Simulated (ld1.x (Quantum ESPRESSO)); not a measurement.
Configuration tests for Zr (Z = 40) (TM)

zirconium (Zr), norm-conserving Troullier–Martins (Kleinman–Bylander form), made with ld1.x (Quantum ESPRESSO) 7.5 (PBEsol, scalar-relativistic). Core [Kr], reference 4d2 5s2 5p0. Waves: 5s (bound): rc 3.15 bohr; 4d (bound): rc 1.95 bohr; 5p (bound, empty): rc 4.20 bohr. Local part: the p channel. Core correction: none.

Energies are relative to the spin-unpolarised reference configuration 4d2 5s2 5p0; without spin polarisation the order of configurations can differ from experiment. The frozen-core shift is the all-electron ΔE with the core orbitals held at their reference shape minus the fully relaxed ΔE.

```
valence configuration  charge  ΔE all-electron (eV)  error AE − PS (meV)  frozen-core shift (meV)
          4d2 5s1 5p0      +1                 7.171                 -9.0                     +2.9
          4d2 5s0 5p0      +2                20.080                  -11                      +24
          4d1 5s0 5p0      +3                42.665                  +71                     +388
          4d2 5s0 5p2       0                 6.266                 -8.3                     +6.5
          4d1 5s2 5p1       0                 3.023                 +9.0                      +88
          4d3 5s1 5p0       0                 1.209                  -28                      +38
          4d2 5s1 5p1       0                 3.074                 -2.2                     +1.5
```

Levels in the configuration 4d1 5s2 5p1:

```tsv
level	all-electron (eV)	pseudo (eV)
4d	-6.343	-6.246
5s	-5.889	-5.874
5p	-2.397	-2.365
```

ld1.x printed “convergence not achieved” for 4 of the counted tests; their residual had stalled under 1e-8, short of the target of 1e-14.

The run behind this took 5.5 s on one thread (processor not recorded).
